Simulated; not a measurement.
Reaction (redistribution): `CB(F)[SiH2]F` + `O[SiH](F)[NH][GeH3]` → `O[SiH](F)N[SiH2]F` + `C[B](F)[GeH3]`

Isolated molecules relaxed with PBE0-D4/def2-TZVP; ΔE leaves out vibrations. CBS: MP2 limit from def2 TZ/QZ plus the TZ coupled-cluster correction, frozen cores. DFT in def2-TZVPP. B3LYP here is the variant with VWN-RPA as its local correlation; programs differ in this. For Ge outer-core shells are correlated without core-valence functions, which leaves a few kJ/mol of doubt a bond. Scalar relativity is left out up to krypton. Each species was taken in one conformer, which may not be the lowest.

```tsv
level	ΔE (kJ/mol)	difference from CCSD(T)/CBS
PBE0-D4	-82.6	4.4
ωB97M-V	-86.8	0.2
PBE	-81.3	5.7
PBE0	-83.2	3.8
B3LYP	-83.3	3.7
HF/def2-TZVPP	-79.9	7.1
MP2/def2-TZVPP	-86.1	0.9
MP2/def2-QZVPP	-88.3	-1.3
HF/CBS(def2)	-80.5	6.5
CCSD/CBS(def2)	-87.0	0.0
CCSD(T)/CBS	-87.0	0
```

Largest T1 diagnostic among the species: 0.013.

In def2-TZVPP, CCSD(T) changes the Hartree–Fock value by −3.6 kJ/mol (the triples alone add −0.0 kJ/mol) and MP2 changes it by −6.2 kJ/mol.

CCSD(T)/CBS has its own doubt, a few kJ/mol and more with outer-core shells, so smaller differences from it don't rank the levels.

Wall times of runs on species here: PBE0-D4/def2-TZVP vibrational analysis (2 runs), 53 s to 2 min each. They ran on 2 to 4 threads of AMD EPYC 7R13 or AMD EPYC 9R45, plus one NVIDIA H100 GPU for one of the runs. Shared hosts and GPUs; development build.
